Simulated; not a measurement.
Calculation: CAM-B3LYP-D3(BJ)/def2-TZVPD. No frequencies were computed at this level; a stability line speaks of the orbitals, not of the geometry.

Input:
```yaml
crystal:
  periodic: [false, false, false]
  atoms:
    - { symbol: C, position_ang: [1.514748, -0.612247, 0.180927] }
    - { symbol: C, position_ang: [0.805563, 0.308953, -0.45279] }
    - { symbol: Si, position_ang: [-1.025902, 0.654085, -0.164633] }
    - { symbol: O, position_ang: [-1.68626, -0.403106, 0.881158] }
    - { symbol: H, position_ang: [2.566673, -0.775099, -0.004608] }
    - { symbol: H, position_ang: [1.072006, -1.250046, 0.931034] }
    - { symbol: H, position_ang: [1.311804, 0.922558, -1.188673] }
    - { symbol: H, position_ang: [-1.707365, 0.580534, -1.46316] }
    - { symbol: H, position_ang: [-1.242639, 1.918665, 0.526071] }
    - { symbol: H, position_ang: [-1.608625, -1.344297, 0.754673] }
basis:
  gaussian: { orbitals: def2-tzvpd }
hamiltonian:
  xc: cam_b3lyp
  dispersion: d3bj
relax:
  max_steps: 150
```

Output:

```
WARN dft: RAYON_NUM_THREADS=2 ignored (pool sized by the plan → 2); use --threads N
Functional definition: CAM-B3LYP
1122 factors; their error is unknown
514 factors; integrals over basis functions are off by at most 7.5e-7 eV
mean field evaluation 1: about -12089.6496 eV, gradient 6.5e1 eV
mean field evaluation 2: about -12086.9063 eV, gradient 7.6e1 eV
mean field evaluation 4: about -12097.2788 eV, gradient 2.8e0 eV
mean field evaluation 8: about -12097.2958 eV, gradient 4.4e-2 eV
mean field evaluation 16: about -12097.2877 eV, gradient 2.2e-5 eV
mean field -12097.28771949 eV, -444.5671238550 hartree, gradient 2.2e-5 eV, S^2 0.000000; 0 other end points of the search recorded, 0 dependent functions left out
reference -12097.28786263 eV, -444.5671291155 hartree; 20, 20 occupied and 191, 191 virtual orbitals, 1122 factors
relax step   1: F+E_penalty+E_count = -12097.43894182 eV  Δ(F+E_penalty+E_count) = +0.000e0 eV  max|allowed force component| = 8.038e-1 eV/Å  Δτ_max = 0.0000 Å  (31 SCF iters, accepted)
these checks for a lower state are left out or cut short: starts, cluster_reference, orbital_swaps, neighbouring_geometries, increment
1122 factors; their error is unknown
514 factors; integrals over basis functions are off by at most 7.5e-7 eV
mean field -12097.32859615 eV, -444.5686260445 hartree, gradient 2.3e-5 eV, S^2 0.000000; 0 other end points of the search recorded, 0 dependent functions left out
reference -12097.32873931 eV, -444.5686313057 hartree; 20, 20 occupied and 191, 191 virtual orbitals, 1122 factors
relax step   2: F+E_penalty+E_count = -12097.47996174 eV  Δ(F+E_penalty+E_count) = -4.102e-2 eV  max|allowed force component| = 3.840e-1 eV/Å  Δτ_max = 0.0612 Å  (36 SCF iters, accepted)
these checks for a lower state are left out or cut short: starts, cluster_reference, orbital_swaps, neighbouring_geometries, increment
1122 factors; their error is unknown
514 factors; integrals over basis functions are off by at most 7.3e-7 eV
mean field -12097.33268207 eV, -444.5687761994 hartree, gradient 2.0e-5 eV, S^2 0.000000; 0 other end points of the search recorded, 0 dependent functions left out
reference -12097.33282527 eV, -444.5687814620 hartree; 20, 20 occupied and 191, 191 virtual orbitals, 1122 factors
relax step   3: F+E_penalty+E_count = -12097.48427192 eV  Δ(F+E_penalty+E_count) = -4.310e-3 eV  max|allowed force component| = 1.919e-1 eV/Å  Δτ_max = 0.0516 Å  (35 SCF iters, accepted)
these checks for a lower state are left out or cut short: starts, cluster_reference, orbital_swaps, neighbouring_geometries, increment
1122 factors; their error is unknown
514 factors; integrals over basis functions are off by at most 7.1e-7 eV
mean field evaluation 32: about -12097.3305 eV, gradient 2.8e0 eV
mean field -12097.33658449 eV, -444.5689196108 hartree, gradient 1.9e-5 eV, S^2 0.000000; 0 other end points of the search recorded, 0 dependent functions left out
reference -12097.33672758 eV, -444.5689248693 hartree; 20, 20 occupied and 191, 191 virtual orbitals, 1122 factors
relax step   4: F+E_penalty+E_count = -12097.48840741 eV  Δ(F+E_penalty+E_count) = -4.135e-3 eV  max|allowed force component| = 8.074e-2 eV/Å  Δτ_max = 0.0254 Å  (35 SCF iters, accepted)
these checks for a lower state are left out or cut short: starts, cluster_reference, orbital_swaps, neighbouring_geometries, increment
1122 factors; their error is unknown
514 factors; integrals over basis functions are off by at most 7.2e-7 eV
mean field -12097.33837892 eV, -444.5689855549 hartree, gradient 2.0e-5 eV, S^2 0.000000; 0 other end points of the search recorded, 0 dependent functions left out
reference -12097.33852204 eV, -444.5689908146 hartree; 20, 20 occupied and 191, 191 virtual orbitals, 1122 factors
relax step   5: F+E_penalty+E_count = -12097.49015359 eV  Δ(F+E_penalty+E_count) = -1.746e-3 eV  max|allowed force component| = 3.877e-2 eV/Å  Δτ_max = 0.0331 Å  (35 SCF iters, accepted)
these checks for a lower state are left out or cut short: starts, cluster_reference, orbital_swaps, neighbouring_geometries, increment
1122 factors; their error is unknown
514 factors; integrals over basis functions are off by at most 7.2e-7 eV
mean field -12097.33833925 eV, -444.5689840969 hartree, gradient 1.9e-5 eV, S^2 0.000000; 0 other end points of the search recorded, 0 dependent functions left out
reference -12097.33848234 eV, -444.5689893553 hartree; 20, 20 occupied and 191, 191 virtual orbitals, 1122 factors
relax step   6: F+E_penalty+E_count = -12097.49010209 eV  Δ(F+E_penalty+E_count) = +5.150e-5 eV  max|allowed force component| = 5.711e-2 eV/Å  Δτ_max = 0.0096 Å  (36 SCF iters, rejected (line search))
these checks for a lower state are left out or cut short: starts, cluster_reference, orbital_swaps, neighbouring_geometries, increment
1122 factors; their error is unknown
514 factors; integrals over basis functions are off by at most 7.2e-7 eV
mean field -12097.33866129 eV, -444.5689959318 hartree, gradient 1.9e-5 eV, S^2 0.000000; 0 other end points of the search recorded, 0 dependent functions left out
reference -12097.33880442 eV, -444.5690011916 hartree; 20, 20 occupied and 191, 191 virtual orbitals, 1122 factors
relax step   7: F+E_penalty+E_count = -12097.49042652 eV  Δ(F+E_penalty+E_count) = -2.729e-4 eV  max|allowed force component| = 2.318e-2 eV/Å  Δτ_max = 0.0047 Å  (36 SCF iters, accepted)
these checks for a lower state are left out or cut short: starts, cluster_reference, orbital_swaps, neighbouring_geometries, increment
1122 factors; their error is unknown
514 factors; integrals over basis functions are off by at most 7.3e-7 eV
mean field evaluation 64: about -12097.3400 eV, gradient 4.8e-3 eV
mean field -12097.34000973 eV, -444.5690454860 hartree, gradient 2.2e-5 eV, S^2 0.000000; 0 other end points of the search recorded, 0 dependent functions left out
reference -12097.34015304 eV, -444.5690507526 hartree; 20, 20 occupied and 191, 191 virtual orbitals, 1122 factors
relax step   8: F+E_penalty+E_count = -12097.49150900 eV  Δ(F+E_penalty+E_count) = -1.082e-3 eV  max|allowed force component| = 1.615e-2 eV/Å  Δτ_max = 0.0560 Å  (35 SCF iters, accepted)
these checks for a lower state are left out or cut short: starts, cluster_reference, orbital_swaps, neighbouring_geometries, increment
1122 factors; their error is unknown
514 factors; integrals over basis functions are off by at most 7.3e-7 eV
mean field -12097.33981437 eV, -444.5690383068 hartree, gradient 2.0e-5 eV, S^2 0.000000; 0 other end points of the search recorded, 0 dependent functions left out
reference -12097.33995771 eV, -444.5690435744 hartree; 20, 20 occupied and 191, 191 virtual orbitals, 1122 factors
relax step   9: F+E_penalty+E_count = -12097.49131210 eV  Δ(F+E_penalty+E_count) = +1.969e-4 eV  max|allowed force component| = 7.593e-2 eV/Å  Δτ_max = 0.0079 Å  (37 SCF iters, rejected (line search))
these checks for a lower state are left out or cut short: starts, cluster_reference, orbital_swaps, neighbouring_geometries, increment
1122 factors; their error is unknown
514 factors; integrals over basis functions are off by at most 7.4e-7 eV
mean field -12097.34010167 eV, -444.5690488649 hartree, gradient 2.0e-5 eV, S^2 0.000000; 0 other end points of the search recorded, 0 dependent functions left out
reference -12097.34024501 eV, -444.5690541323 hartree; 20, 20 occupied and 191, 191 virtual orbitals, 1122 factors
relax step  10: F+E_penalty+E_count = -12097.49159787 eV  Δ(F+E_penalty+E_count) = -8.887e-5 eV  max|allowed force component| = 6.881e-3 eV/Å  Δτ_max = 0.0038 Å  (37 SCF iters, accepted)
these checks for a lower state are left out or cut short: starts, cluster_reference, orbital_swaps, neighbouring_geometries, increment
1122 factors; their error is unknown
514 factors; integrals over basis functions are off by at most 7.4e-7 eV
mean field -12097.34034462 eV, -444.5690577931 hartree, gradient 2.0e-5 eV, S^2 0.000000; 0 other end points of the search recorded, 0 dependent functions left out
reference -12097.34048805 eV, -444.5690630640 hartree; 20, 20 occupied and 191, 191 virtual orbitals, 1122 factors
relax step  11: F+E_penalty+E_count = -12097.49173319 eV  Δ(F+E_penalty+E_count) = -1.353e-4 eV  max|allowed force component| = 4.064e-2 eV/Å  Δτ_max = 0.0254 Å  (36 SCF iters, accepted)
these checks for a lower state are left out or cut short: starts, cluster_reference, orbital_swaps, neighbouring_geometries, increment
1122 factors; their error is unknown
514 factors; integrals over basis functions are off by at most 7.5e-7 eV
mean field -12097.34040783 eV, -444.5690601160 hartree, gradient 2.0e-5 eV, S^2 0.000000; 0 other end points of the search recorded, 0 dependent functions left out
reference -12097.34055128 eV, -444.5690653877 hartree; 20, 20 occupied and 191, 191 virtual orbitals, 1122 factors
relax step  12: F+E_penalty+E_count = -12097.49177625 eV  Δ(F+E_penalty+E_count) = -4.307e-5 eV  max|allowed force component| = 2.366e-2 eV/Å  Δτ_max = 0.0064 Å  (36 SCF iters, accepted)
these checks for a lower state are left out or cut short: starts, cluster_reference, orbital_swaps, neighbouring_geometries, increment
1122 factors; their error is unknown
514 factors; integrals over basis functions are off by at most 7.5e-7 eV
mean field evaluation 96: about -12097.3483 eV, gradient 2.5e-3 eV
mean field -12097.34047636 eV, -444.5690626343 hartree, gradient 2.0e-5 eV, S^2 0.000000; 0 other end points of the search recorded, 0 dependent functions left out
reference -12097.34061983 eV, -444.5690679069 hartree; 20, 20 occupied and 191, 191 virtual orbitals, 1122 factors
relax step  13: F+E_penalty+E_count = -12097.49182301 eV  Δ(F+E_penalty+E_count) = -4.676e-5 eV  max|allowed force component| = 2.158e-2 eV/Å  Δτ_max = 0.0133 Å  (36 SCF iters, accepted)
these checks for a lower state are left out or cut short: starts, cluster_reference, orbital_swaps, neighbouring_geometries, increment
1122 factors; their error is unknown
514 factors; integrals over basis functions are off by at most 7.5e-7 eV
mean field -12097.34052267 eV, -444.5690643364 hartree, gradient 2.0e-5 eV, S^2 0.000000; 0 other end points of the search recorded, 0 dependent functions left out
reference -12097.34066615 eV, -444.5690696091 hartree; 20, 20 occupied and 191, 191 virtual orbitals, 1122 factors
relax step  14: F+E_penalty+E_count = -12097.49185930 eV  Δ(F+E_penalty+E_count) = -3.629e-5 eV  max|allowed force component| = 1.786e-2 eV/Å  Δτ_max = 0.0053 Å  (37 SCF iters, accepted)
these checks for a lower state are left out or cut short: starts, cluster_reference, orbital_swaps, neighbouring_geometries, increment
1122 factors; their error is unknown
514 factors; integrals over basis functions are off by at most 7.5e-7 eV
mean field -12097.34054035 eV, -444.5690649859 hartree, gradient 2.0e-5 eV, S^2 0.000000; 0 other end points of the search recorded, 0 dependent functions left out
reference -12097.34068383 eV, -444.5690702586 hartree; 20, 20 occupied and 191, 191 virtual orbitals, 1122 factors
relax step  15: F+E_penalty+E_count = -12097.49187570 eV  Δ(F+E_penalty+E_count) = -1.640e-5 eV  max|allowed force component| = 6.283e-3 eV/Å  Δτ_max = 0.0026 Å  (37 SCF iters, accepted)
1122 factors; their error is unknown
514 factors; integrals over basis functions are off by at most 7.5e-7 eV
mean field evaluation 128: about -12097.3482 eV, gradient 2.1e-1 eV
mean field -12097.34054035 eV, -444.5690649859 hartree, gradient 2.0e-5 eV, S^2 0.000000; 1 other end points of the search recorded, 0 dependent functions left out
reference -12097.34068383 eV, -444.5690702586 hartree; 20, 20 occupied and 191, 191 virtual orbitals, 1122 factors
Total energy: -12097.49201918 eV, -444.5746317301 hartree
Atom 0 at     1.521185    -0.589820     0.194720 Å, force     0.002364     0.000149    -0.000760 eV/Å
Atom 1 at     0.807776     0.320038    -0.455263 Å, force    -0.003193     0.001236    -0.000378 eV/Å
Atom 2 at    -0.992741     0.627320    -0.131774 Å, force     0.006283     0.001399    -0.003514 eV/Å
Atom 3 at    -1.602386    -0.466061     0.938662 Å, force    -0.001699    -0.002543     0.002967 eV/Å
Atom 4 at     2.572561    -0.756814    -0.010992 Å, force    -0.001672    -0.000152     0.000542 eV/Å
Atom 5 at     1.081724    -1.206576     0.970887 Å, force    -0.000999    -0.000281     0.000227 eV/Å
Atom 6 at     1.308319     0.911878    -1.218680 Å, force    -0.000918     0.000180     0.000415 eV/Å
Atom 7 at    -1.727703     0.571514    -1.418893 Å, force     0.000481     0.000152    -0.000032 eV/Å
Atom 8 at    -1.198915     1.951942     0.485120 Å, force    -0.000322     0.001060     0.000071 eV/Å
Atom 9 at    -1.769816    -1.363420     0.646214 Å, force    -0.000325    -0.001201     0.000461 eV/Å
Dipole moment:     0.132432    -0.222584    -0.188631 e Å
```

Cost: around 4 core-minutes (rough).
